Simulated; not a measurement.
Values are calculated unless marked as measured or tabulated.
Rb, configuration [Kr] 5s1. Level of theory: scalar-relativistic Kohn-Sham, PBE, spin-polarised, spherical densities, point nucleus; open shells are filled with parallel spins first (spin-orbit coupling, left out, can overturn this in heavy ions) (a radial shooting solver on a logarithmic mesh with Libxc functionals).

Local quantities along the radius. ELF = 1/(1 + alpha^2) is the electron localisation function; alpha = (tau - tau_W)/tau_unif compares the Pauli kinetic energy density with that of the uniform gas (summed over spins). tau is taken from the large components.

| r (bohr) | ELF | alpha |
|---|---|---|
| 0.001354 | 1.000 | 0.02008 |
| 0.001577 | 1.000 | 0.02001 |
| 0.001821 | 1.000 | 0.02007 |
| 0.00212 | 1.000 | 0.02028 |
| 0.002468 | 1.000 | 0.02065 |
| 0.002873 | 1.000 | 0.02120 |
| 0.003318 | 1.000 | 0.02193 |
| 0.003863 | 0.999 | 0.02295 |
| 0.004497 | 0.999 | 0.02430 |
| 0.005235 | 0.999 | 0.02605 |
| 0.006046 | 0.999 | 0.02819 |
| 0.007038 | 0.999 | 0.03113 |
| 0.008194 | 0.999 | 0.03500 |
| 0.009539 | 0.998 | 0.04019 |
| 0.01102 | 0.998 | 0.04682 |
| 0.01282 | 0.997 | 0.05647 |
| 0.01493 | 0.995 | 0.07023 |
| 0.01738 | 0.992 | 0.09042 |
| 0.02007 | 0.986 | 0.1190 |
| 0.02337 | 0.973 | 0.1657 |
| 0.0272 | 0.945 | 0.2406 |
| 0.03167 | 0.884 | 0.3629 |
| 0.03658 | 0.769 | 0.5475 |
| 0.04258 | 0.587 | 0.8383 |
| 0.04957 | 0.409 | 1.201 |
| 0.05771 | 0.312 | 1.486 |
| 0.06664 | 0.309 | 1.496 |
| 0.07758 | 0.397 | 1.231 |
| 0.09032 | 0.552 | 0.9017 |
| 0.1051 | 0.694 | 0.6641 |
| 0.1214 | 0.769 | 0.5483 |
| 0.1414 | 0.779 | 0.5321 |
| 0.1646 | 0.706 | 0.6456 |
| 0.1916 | 0.521 | 0.9594 |
| 0.2213 | 0.327 | 1.436 |
| 0.2576 | 0.259 | 1.690 |
| 0.2999 | 0.362 | 1.327 |
| 0.3491 | 0.572 | 0.8647 |
| 0.4032 | 0.720 | 0.6243 |
| 0.4694 | 0.777 | 0.5351 |
| 0.5464 | 0.758 | 0.5646 |
| 0.6361 | 0.648 | 0.7368 |
| 0.7346 | 0.436 | 1.136 |
| 0.8552 | 0.233 | 1.814 |
| 0.9956 | 0.211 | 1.932 |
| 1.159 | 0.413 | 1.192 |
| 1.339 | 0.693 | 0.6662 |
| 1.558 | 0.821 | 0.4664 |
| 1.814 | 0.826 | 0.4592 |
| 2.112 | 0.740 | 0.5921 |
| 2.439 | 0.538 | 0.9273 |
| 2.839 | 0.255 | 1.711 |
| 3.306 | 0.129 | 2.599 |
| 3.848 | 0.198 | 2.012 |
| 4.444 | 0.575 | 0.8597 |
| 5.174 | 0.931 | 0.2733 |
| 6.023 | 0.993 | 0.08477 |
| 7.012 | 0.999 | 0.02645 |
| 8.098 | 1.000 | 0.008486 |
| 9.427 | 1.000 | 0.002370 |
| 10.97 | 1.000 | 0.0006036 |
| 12.78 | 1.000 | 0.0001397 |
| 14.76 | 1.000 | 0.00003119 |

On this mesh the ELF has minima near r = 0.067, 0.26, 1.00, 3.3 bohr, which separate the shells, and maxima near 0.14 (0.78), 0.47 (0.78), 1.8 (0.83).

Time and hardware: the run behind this took 0.27 s on one thread (processor not recorded).
